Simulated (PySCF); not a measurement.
Method: PBE-D3(BJ)/def2-TZVP // r2SCAN-D4/def2-SVP run with PySCF 2.14.0. All species are isolated molecules in the gas phase. One relaxed conformer stands for a flexible species; it need not be the lowest. 

Reference species: [Ag(CO)(CN)] (neutral, multiplicity 1).

```json
{
  "LUMO": "-4.05 eV",
  "coordination_number": "2",
  "charge on the central atom (Mulliken)": "0.10 e"
}
```

After one change: the LUMO rises by 1.66 eV; the coordination number goes up by 1; the charge on the central atom (Mulliken) increases by 0.16 e.

Question: What was changed between the two runs? The new species is one of these.
A. [Ag(NH3)(F)]
B. [Ag(CO)(OH)]
C. [Ag(NH3)(H)]
D. [Ag(C2H4)(OH)]

Answer: D, [Ag(C2H4)(OH)]
